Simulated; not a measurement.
`O=CBO[SiH3]` + H–F → `FBO[SiH3]` + `C=O` at 500 K and 1 bar (ligand exchange at a B–C bond).

Isolated molecules relaxed with PBE0-D4/def2-TZVP; ΔE leaves out vibrations. CBS: MP2 limit from def2 TZ/QZ plus the TZ coupled-cluster correction, frozen cores. This one scheme is used for every species. Each species was taken in one conformer, which may not be the lowest.

```csv
species,CCSD(T)/CBS energy (Eh),H − E (kJ/mol),S (J/(mol·K))
`O=CBO[SiH3]`,-505.32779,207.0,393.2
H–F,-100.39570,39.4,188.7
`FBO[SiH3]`,-491.38634,157.1,366.7
`C=O`,-114.39408,87.9,238.5
```

H − E and S are ideal-gas, rigid-rotor, harmonic terms from PBE0-D4/def2-TZVP, for one conformer and one mirror image of each species. 1 Eh = 2625.50 kJ/mol, R = 8.31446 J/(mol·K).

By hand: ΔE, ΔH, ΔS and ΔG.

ΔE = (-491.38634) + (-114.39408) − (-505.32779) − (-100.39570) = -0.05693 Eh = -149.5 kJ/mol. Δ(H − E) = 157.1 + 87.9 − 207.0 − 39.4 = -1.4, so ΔH = -150.9 kJ/mol. ΔS = 366.7 + 238.5 − 393.2 − 188.7 = 23.3 J/(mol·K). ΔG = -150.9 − 500 × (23.3)/1000 = -162.6 kJ/mol.

By hand: the equilibrium constant, and the temperature at which ΔG would vanish if ΔH and ΔS stayed fixed.

log₁₀ K = −ΔG/(RT ln 10) = 17.0. ΔH and −TΔS have one sign here, so there is no such temperature.

ΔH outweighs TΔS. A doubt of 5 kJ/mol in ΔE shifts log₁₀ K by 0.5 here. Other conformers and mirror images would add mixing entropy, several J/(mol·K) or more a flexible species. These are equilibria of isolated gas molecules and say nothing of rates. Largest T1 diagnostic: 0.015 (customary marks: 0.02 for closed shells, 0.045 for open ones).

Wall times of runs on species here (2 to 10 atoms): PBE0-D4/def2-TZVP relaxation (4 runs), 0.76 to 30 s each; PBE0-D4/def2-TZVP vibrational analysis (4 runs), 1.2 s to 2.2 min each. They ran on 2 to 4 threads of AMD EPYC 7R13 (where recorded). Some hosts were shared, and the program was a development build.
